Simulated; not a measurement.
Rn63+, 23 electrons, occupied as [Ar] 3d5.

Method: scalar-relativistic Kohn-Sham, PBE, spin-unpolarised, spherical densities, point nucleus; computed with a radial shooting solver on a logarithmic mesh with Libxc functionals.

Energy parts (hartree):
total: -19559.6994
kinetic: 22957.5692
electron-nucleus: -44762.1021
Hartree: 2495.1837
exchange-correlation: -250.3502

Orbitals (lengths in bohr, moments of r in powers of bohr; r(max) is where P^2 peaks; r(90%) holds 90 % of the orbital's charge):
| orbital | occ. | eigenvalue (hartree) | r(90%) | <r^2> | <1/r> | r(max) |
|---|---|---|---|---|---|---|
| 1s | 2 | -3791.769 | 0.0276 | 0.0003146 | 109.5 | 0.009114 |
| 2s | 2 | -822.6028 | 0.0979 | 0.004697 | 25.88 | 0.05326 |
| 2p | 6 | -722.4831 | 0.0940 | 0.004060 | 22.29 | 0.04476 |
| 3s | 2 | -308.7776 | 0.229 | 0.02802 | 10.01 | 0.1471 |
| 3p | 6 | -279.9585 | 0.234 | 0.02870 | 8.988 | 0.1472 |
| 3d | 5 | -255.7171 | 0.215 | 0.02297 | 8.406 | 0.1184 |
| 4s | 0 | -158.5374 | 0.424 | 0.1018 | 5.103 | 0.3012 |
| 4p | 0 | -147.2238 | 0.439 | 0.1078 | 4.706 | 0.3100 |

The highest occupied level is 3d at -6958.4 eV. For comparison, the ionisation energy in NIST's Atomic Spectra Database is 6964 eV (theoretical). In exact Kohn-Sham theory the highest level is minus the ionisation energy, but local and semilocal functionals leave it too shallow, through self-interaction and a potential that decays too fast; potentials with the right tail come closer. Summed over all electrons, <r^2> = 0.3775 bohr^2, which gives a Langevin (diamagnetic) susceptibility term of -0.299 x 10^-6 cm^3/mol. The density falls to 0.001 e/bohr^3 at r = 0.52 bohr.

Beside tabulated values, note that spin-unpolarised runs miss the spin-polarisation part of the exchange energy of open shells, and scalar-relativistic runs lack spin-orbit coupling.

Cost: the run behind this took 0.11 s of wall time on one thread (processor not recorded).
